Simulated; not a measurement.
`C[SiH](C)[SiH2]F` + HCl → `C[SiH](Cl)[SiH2]F` + CH₄ at 700 K and 1 bar (ligand exchange at the Si–C bond).

Calculated with an electronic-structure code (gas phase, PBE0-D4/def2-TZVP geometries, no zero-point term in ΔE). CBS: MP2 limit from def2 TZ/QZ plus the TZ coupled-cluster correction, frozen cores. This one scheme is used for every species. Each species was taken in one conformer, which may not be the lowest.

```tsv
species	CCSD(T)/CBS energy (Eh)	H − E (kJ/mol)	S (J/(mol·K))
`C[SiH](C)[SiH2]F`	-759.55313	369.7	542.0
HCl	-460.38127	38.4	211.8
`C[SiH](Cl)[SiH2]F`	-1179.51308	265.9	516.3
CH₄	-40.46206	145.9	224.0
```

H − E and S are ideal-gas, rigid-rotor, harmonic terms from PBE0-D4/def2-TZVP, for one conformer and one mirror image of each species. 1 Eh = 2625.50 kJ/mol, R = 8.31446 J/(mol·K).

Q: By hand: ΔE, ΔH, ΔS and ΔG.

A: ΔE = (-1179.51308) + (-40.46206) − (-759.55313) − (-460.38127) = -0.04074 Eh = -107.0 kJ/mol. Δ(H − E) = 265.9 + 145.9 − 369.7 − 38.4 = 3.7, so ΔH = -103.3 kJ/mol. ΔS = 516.3 + 224.0 − 542.0 − 211.8 = -13.5 J/(mol·K). ΔG = -103.3 − 700 × (-13.5)/1000 = -93.8 kJ/mol.

Q: By hand: the equilibrium constant, and the temperature at which ΔG would vanish if ΔH and ΔS stayed fixed.

A: log₁₀ K = −ΔG/(RT ln 10) = 7.0. ΔG = 0 at ΔH/ΔS = 7652 K, far beyond where these terms or the molecules hold.

The number of gas molecules stays the same, so ΔS is small and ΔH decides. A doubt of 5 kJ/mol in ΔE shifts log₁₀ K by 0.4 here. Other conformers and mirror images would add mixing entropy, several J/(mol·K) or more a flexible species. Modes under 60 cm⁻¹, often nearly free rotors, make the harmonic entropy too high. These are equilibria of isolated gas molecules and say nothing of rates. Largest T1 diagnostic: 0.011 (customary marks: 0.02 for closed shells, 0.045 for open ones).

Wall-clock times of runs on species here (2 to 14 atoms): PBE0-D4/def2-TZVP relaxation (4 runs), 0.65 to 58 s each; PBE0-D4/def2-TZVP vibrational analysis (4 runs), 1.5 s to 6.3 min each. They ran on 2 to 4 threads of Arm Neoverse N1 or Arm Neoverse V1 (where recorded). Some hosts were shared with other jobs. The program was a development build.
